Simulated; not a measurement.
Values are calculated unless marked as measured or tabulated.
All-electron atom: Pa3+ in [Rn] 5f2 (the NIST ground configuration).

Code: a radial shooting solver on a logarithmic mesh with Libxc functionals. Model: Dirac Kohn-Sham, BLYP, spin-unpolarised, spherical densities, point nucleus; open shells are shared between the two j in proportion to 2j + 1.

Energy parts (eV):
| part | energy |
|---|---|
| total | -742924.21 |
| kinetic | 906451.60 |
| electron-nucleus | -1912271.42 |
| Hartree | 275680.43 |
| exchange-correlation | -12784.82 |

Orbitals (lengths in bohr, moments of r in powers of bohr; r(90%) holds 90 % of the orbital's charge):
| orbital | occ. | eigenvalue (eV) | <1/r> | r(90%) | <r^2> | <r> |
|---|---|---|---|---|---|---|
| 1s1/2 | 2 | -112825.5 | 120.7 | 0.0256 | 0.0002695 | 0.01386 |
| 2s1/2 | 2 | -21000.69 | 30.41 | 0.0908 | 0.003980 | 0.05744 |
| 2p1/2 | 2 | -20239.35 | 30.30 | 0.0788 | 0.002750 | 0.04659 |
| 2p3/2 | 4 | -16610.84 | 22.50 | 0.0922 | 0.003917 | 0.05669 |
| 3s1/2 | 2 | -5296.407 | 11.07 | 0.221 | 0.02575 | 0.1495 |
| 3p1/2 | 2 | -4951.563 | 10.96 | 0.213 | 0.02317 | 0.1406 |
| 3p3/2 | 4 | -4117.952 | 8.902 | 0.238 | 0.02931 | 0.1588 |
| 3d3/2 | 4 | -3571.592 | 8.806 | 0.213 | 0.02203 | 0.1370 |
| 3d5/2 | 6 | -3401.582 | 8.386 | 0.220 | 0.02367 | 0.1424 |
| 4s1/2 | 2 | -1355.244 | 4.739 | 0.467 | 0.1198 | 0.3256 |
| 4p1/2 | 2 | -1200.642 | 4.625 | 0.470 | 0.1198 | 0.3242 |
| 4p3/2 | 4 | -984.5363 | 3.916 | 0.521 | 0.1477 | 0.3606 |
| 4d3/2 | 4 | -738.2084 | 3.735 | 0.531 | 0.1477 | 0.3579 |
| 4d5/2 | 6 | -698.3755 | 3.587 | 0.546 | 0.1566 | 0.3689 |
| 4f5/2 | 6 | -374.9247 | 3.315 | 0.559 | 0.1518 | 0.3597 |
| 4f7/2 | 8 | -364.6578 | 3.260 | 0.567 | 0.1563 | 0.3652 |
| 5s1/2 | 2 | -315.3003 | 2.092 | 0.964 | 0.5207 | 0.6824 |
| 5p1/2 | 2 | -255.9382 | 1.978 | 1.01 | 0.5686 | 0.7115 |
| 5p3/2 | 4 | -205.5888 | 1.717 | 1.13 | 0.7022 | 0.7909 |
| 5d3/2 | 4 | -119.0099 | 1.491 | 1.30 | 0.9032 | 0.8916 |
| 5d5/2 | 6 | -111.5961 | 1.437 | 1.34 | 0.9620 | 0.9201 |
| 6s1/2 | 2 | -67.3940 | 0.8834 | 2.13 | 2.526 | 1.505 |
| 6p1/2 | 2 | -50.2904 | 0.7838 | 2.40 | 3.150 | 1.677 |
| 6p3/2 | 4 | -41.8354 | 0.6807 | 2.71 | 4.007 | 1.892 |
| 5f5/2 | 0.857143 | -24.3096 | 0.8962 | 2.39 | 2.671 | 1.481 |
| 5f7/2 | 1.14286 | -23.5602 | 0.8745 | 2.45 | 2.807 | 1.518 |

The highest occupied level is 5f7/2 at -23.560 eV. Summed over all electrons, <r^2> = 52.48 bohr^2, which gives a Langevin (diamagnetic) susceptibility term of -41.6 x 10^-6 cm^3/mol.

The calculation behind this took 0.23 s of wall time on one thread (processor not recorded).
